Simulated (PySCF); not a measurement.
Work out the structure from these simulated measurements.

Formula: C5H10NOPSi.

* Polarisability: 128.0 au [CAM-B3LYP/def2-SVPD]
* Triplet: lowest triplet excitation (Tamm–Dancoff): 3.11 eV [TDA CAM-B3LYP/def2-SVPD]
* Valence photoelectron: vertical ionisation energy: 7.18 eV [ΔSCF CAM-B3LYP/def2-SVPD]
* 1H NMR: chemical shifts (computed TMS as zero) by class: 7.09 (1 H), 4.35 (3 H), 2.88 (6 H) ppm [GIAO CAM-B3LYP/pcSseg-1]
* 13C NMR: chemical shifts (computed TMS as zero) by class: 213.3 (1 C), 149.8 (1 C), 132.3 (1 C), 38.2 (2 C) ppm [GIAO CAM-B3LYP/pcSseg-1]
* XPS: Si2p3/2 106.4, P2p3/2 135.1, C1s 289.5, C1s 291.2, C1s 291.9 (×2), C1s 292.3, N1s 405.6, O1s 539.6, Si1s 1846.2, P1s 2148.6 eV [ΔSCF SCAN, pcX-2 on the ionised atom, pcseg-1 elsewhere, spin-free X2C, 2p3/2 from a spin–orbit splitting computed afterwards within the 2p shell]
* UV, first state: lowest singlet excitation: 4.70 eV (264 nm, f = 0.236) [TDDFT CAM-B3LYP/def2-SVPD]
* Rotational structure: rotational constants A, B, C: 3.135, 0.652, 0.548 GHz [PBE0-D3(BJ)/def2-SVP]
* NMR, other nuclei: isotropic shieldings of nuclei other than C and H, by class: 172 (1 N), 17 (1 O), 420 (1 Si), 269 (1 P) ppm [GIAO CAM-B3LYP/pcSseg-1]
* Dipole: 3.33 D [CAM-B3LYP/def2-SVPD]

Gas-phase values; electronic properties from PySCF, density fitting. Levels stand in brackets. Geometry: PBE0-D3(BJ)/def2-SVP; no solvent, vibrations or thermal averaging. NMR classes are plain means over equivalent atoms (diastereotopic ones count apart unless rotation or inversion swaps them), as if these changed places fast.

Task: Give a SMILES that accounts for the data.

Result: Numbering: `[CH3:1][N:2]([CH3:3])[c:4]1[o:5][cH:6][c:7]([SiH3:8])[p:9]1`. 5 carbons fall into 4 classes; from least to most shielded: aromatic carbon bearing nitrogen [C4] (213.3 ppm), aromatic CH next to a ring oxygen [C6] (149.8 ppm), substituted aromatic carbon [C7] (132.3 ppm), N-methyl carbon [C1/C3] (38.2 ppm, 2 C, up to 2.9 ppm apart in this geometry). Hydrogen classes from least to most shielded: 1 H on an aromatic CH next to a ring oxygen, C6 (7.09 ppm), 3 H on an SiH3 silicon, Si8 (4.35 ppm), 6 H on 2 N-methyl carbons, C1/C3 (2.88 ppm, a mean of values up to 1.6 ppm apart in this geometry). The other shieldings belong to: 172 ppm, aniline-type nitrogen [N2]; 17 ppm, furan-type oxygen [O5]; 420 ppm, SiH3 silicon [Si8]; 269 ppm, phosphorus bonded to 2 C [P9]. The core levels belong to: Si2p3/2 106.4 eV, SiH3 silicon [Si8]; P2p3/2 135.1 eV, phosphorus bonded to 2 C [P9]; C1s 289.5 eV, substituted aromatic carbon [C7]; C1s 291.2 eV, aromatic CH next to a ring oxygen [C6]; C1s 291.9 eV, N-methyl carbon [C1/C3]; C1s 292.3 eV, aromatic carbon bearing nitrogen [C4]; N1s 405.6 eV, aniline-type nitrogen [N2]; O1s 539.6 eV, furan-type oxygen [O5]; Si1s 1846.2 eV, SiH3 silicon [Si8]; P1s 2148.6 eV, phosphorus bonded to 2 C [P9]. One atom of each topological class was ionised and stands for its class. The hole state at 292.3 eV has ⟨S²⟩ = 0.84 against 0.75, so that value is less sure. The first electron is taken from the HOMO, whose largest Löwdin shares are 0.31 on the phosphorus bonded to 2 C, 0.20 on the aniline-type nitrogen, 0.15 on the aromatic carbon bearing nitrogen and 0.13 on the aromatic CH next to a ring oxygen. The optimised geometry has point group C1 and is an asymmetric top. Structure: `c1(pc(oc1)N(C)C)[SiH3]`. The assignments are read from this structure; whether some other isomer fits the data as well wasn't checked.

The values belong to the conformer `[CH3:1][N:2]([CH3:3])[c:4]1[o:5][cH:6][c:7]([SiH3:8])[p:9]1`: C1–N2–C4–O5 18°.

Run times: 4 timed runs behind this (inputs of 19 atoms) needed 55 s to 3.3 min of wall time each, on one thread of Intel Xeon Platinum 8488C. Among them: CAM-B3LYP/pcSseg-1 NMR shielding, 55 s; TDDFT CAM-B3LYP/def2-SVPD, 2.6 min; PBE0-D3(BJ)/def2-SVP geometry optimisation, 3.3 min. The times give a sense of scale, and aren't a controlled comparison. The hosts were shared with other jobs, which can slow a run.
